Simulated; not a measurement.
Reactions of `B[SiH2][SiH](N)F`.

Gas-phase electronic energies from the program, PBE0-D4/def2-TZVP geometries. CBS: MP2 limit from def2 TZ/QZ plus the TZ coupled-cluster correction, frozen cores. Double bonds are as drawn, so ΔE can hold a change between cis and trans. Functionals use def2-TZVPP. For Br, Sc outer-core shells are correlated without core-valence functions, which leaves a few kJ/mol of doubt a bond. Scalar relativity is left out up to krypton. Each species was taken in one conformer, which may not be the lowest. Close contacts that the SMILES don't draw, and that count in the energies: Cl···B 2.15 Å in `BC(F)Cl`; F···B 1.87 Å in `B[SiH2]C(B)F`.

```json
{"reaction": "`B[SiH2][SiH](N)F` + `OBOCF` → `B[SiH2]BO` + `N[SiH](F)OCF`", "r2SCAN-D4 (kJ/mol)": "42", "CCSD/CBS(def2) (kJ/mol)": "36", "ωB97X-V (kJ/mol)": "40"}
{"reaction": "`B[SiH2][SiH](N)F` + `[CH2]1[NH][AlH]1` → `B[SiH2][CH]1[NH][AlH]1` + `N[SiH2]F`", "r2SCAN-D4 (kJ/mol)": "4", "CCSD/CBS(def2) (kJ/mol)": "-4", "ωB97X-V (kJ/mol)": "1"}
{"reaction": "`B[SiH2][SiH](N)F` + `BC(F)Cl` → `B[SiH2]C(B)F` + `N[SiH](F)Cl`", "r2SCAN-D4 (kJ/mol)": "-148", "CCSD/CBS(def2) (kJ/mol)": "-153", "ωB97X-V (kJ/mol)": "-151"}
{"reaction": "`B[SiH2][SiH](N)F` + `N[Si](O)(O)O` → `B[SiH2]O` + `N[SiH](F)[Si](N)(O)O`", "r2SCAN-D4 (kJ/mol)": "62", "CCSD/CBS(def2) (kJ/mol)": "57", "ωB97X-V (kJ/mol)": "53"}
{"reaction": "`B[SiH2][SiH](N)F` + `OC(F)BCl` → `B[SiH2]C(O)F` + `N[SiH](F)BCl`", "r2SCAN-D4 (kJ/mol)": "46", "CCSD/CBS(def2) (kJ/mol)": "35", "ωB97X-V (kJ/mol)": "37"}
{"reaction": "`B[SiH2][SiH](N)F` + `FBr` → `BBr` + `N[SiH](F)[SiH2]F`", "r2SCAN-D4 (kJ/mol)": "-453", "CCSD/CBS(def2) (kJ/mol)": "-474", "ωB97X-V (kJ/mol)": "-452"}
{"reaction": "`B[SiH2][SiH](N)F` + `[CH3][AlH][CH3]` → `B[SiH2][CH2][AlH][CH3]` + `N[SiH2]F`", "r2SCAN-D4 (kJ/mol)": "-2", "CCSD/CBS(def2) (kJ/mol)": "-10", "ωB97X-V (kJ/mol)": "-7"}
{"reaction": "`B[SiH2][SiH](N)F` + `C[SiH](F)S` → `B[SiH](C)S` + `N[SiH](F)[SiH2]F`", "r2SCAN-D4 (kJ/mol)": "47", "CCSD/CBS(def2) (kJ/mol)": "36", "ωB97X-V (kJ/mol)": "37"}
{"reaction": "`B[SiH2][SiH](N)F` + `CO/C=C/O` → `B[SiH2]/C=C/O` + `CO[SiH](N)F`", "r2SCAN-D4 (kJ/mol)": "-204", "CCSD/CBS(def2) (kJ/mol)": "-187", "ωB97X-V (kJ/mol)": "-185"}
{"reaction": "`B[SiH2][SiH](N)F` + `[CH3][Sc]([CH3])[CH3]` → `B[SiH2][SiH](C)N` + `[CH3][Sc]([CH3])[F]`", "r2SCAN-D4 (kJ/mol)": "-110", "CCSD/CBS(def2) (kJ/mol)": "-97", "ωB97X-V (kJ/mol)": "-110"}
```

Problem. Give the CCSD(T)/CBS values in the same order. (Best estimate.)

Solution. The program gave: 38, -4, -152, 57, 37, -468, -11, 38, -194, -100 kJ/mol.

Largest T1 diagnostic: 0.016, for `B[SiH2]BO`.

Wall times of runs on species here (2 to 15 atoms): PBE0-D4/def2-TZVPP single point (29 runs), 0.45 to 8.5 s each on 2 to 4 threads, plus one NVIDIA H100 GPU for one of the runs; wB97X-V/def2-TZVPP single point (29 runs), 1.1 to 22 s each on 2 to 4 threads, plus one NVIDIA H100 GPU for one of the runs; PBE0-D4/def2-TZVP relaxation (29 runs), 2.9 s to 1.9 min each on 2 to 4 threads, plus one NVIDIA H100 GPU for one of the runs; CCSD(T)/def2-TZVPP single point (29 runs), 1.4 s to 20 min each on 2 to 4 threads, plus one NVIDIA H100 GPU for one of the runs. They ran on various AMD EPYC, Arm Neoverse and Intel Xeon processors (where recorded). Some hosts and some GPUs were shared, and the program was a development build.
